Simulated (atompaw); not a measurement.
**zinc PAW (atompaw): all-electron and pseudo phase curves**

```json
{
 "Element": "Zn",
 "Generator": "atompaw 4.2.0.5",
 "Type": "PAW",
 "Functional": "PBEsol",
 "Relativity": "scalar-relativistic",
 "Frozen core": "[Ar]",
 "Valence charge": "12",
 "Reference configuration": "3d10 4s2 4p0",
 "Partial waves": "4s (bound): rc 0.85 bohr; 4s channel at 4.35 Ry: rc 3.00 bohr; 4p (bound, empty): rc 3.00 bohr; 4p channel at 2.8 Ry: rc 3.00 bohr; 3d (bound): rc 1.30 bohr; 3d channel at 4.5 Ry: rc 1.30 bohr",
 "Local potential": "ultrasoft scheme with l = 3 at 0 Ry, radius 2.90 bohr",
 "Core correction": "smooth core density matched at 2.45 bohr",
 "Augmentation charge": "gaussian compensation charge, radius 2.45 bohr; PAW radius 3.00 bohr; waves and projectors: custom polynom2 7 10 vanderbiltortho"
}
```

The phase is arctan(r·u′/u) with u = r·R(r), unwrapped; energies in Ry, scanned from -3 to 5 Ry. A pole is an energy at which the radial function vanishes at the test radius. The pseudo phase is shifted by a multiple of π to meet the all-electron one at the reference energy, and phase errors are pseudo minus all-electron; the curves can meet again beyond the range given. Levels narrower than the energy grid can be missing from the lists of poles.

Question: For each channel, where are the poles, and over which energies does the pseudopotential scatter like the atom?

Answer:

```csv
channel,radius (bohr),reference energy (Ry),"poles, all-electron","poles, pseudo",unbroken range about the reference energy with phases within 0.05 rad,phase error 1 Ry above the reference energy (rad)
s,3.02,-0.44,0.28,"0.16, 3.51",-0.8 to 0.2,-0.077
p,3.02,-0.08,1.15,1.15,the whole range,+0.000
d,3.02,-0.75,"-0.72, 2.74","-0.72, 2.77",below 0.9,+0.006
```

Phases in the s channel:

| E (Ry) | all-electron | pseudo |
| --- | --- | --- |
| -3.00 | 1.355 | 1.342 |
| -2.52 | 1.328 | 1.311 |
| -2.04 | 1.286 | 1.265 |
| -1.56 | 1.210 | 1.181 |
| -1.08 | 1.013 | 0.972 |
| -0.60 | -0.139 | -0.162 |
| -0.12 | -1.373 | -1.395 |
| 0.36 | -1.596 | -1.653 |
| 0.84 | -1.707 | -1.824 |
| 1.32 | -1.814 | -2.097 |
| 1.80 | -1.989 | -2.958 |
| 2.28 | -2.489 | -4.078 |
| 2.76 | -3.796 | -4.417 |
| 3.24 | -4.343 | -4.572 |
| 3.72 | -4.515 | -7.427 |
| 4.20 | -4.599 | -7.740 |
| 4.68 | -4.651 | -7.791 |

The atompaw run behind this needed 5.6 s of wall time on one thread (processor not recorded).
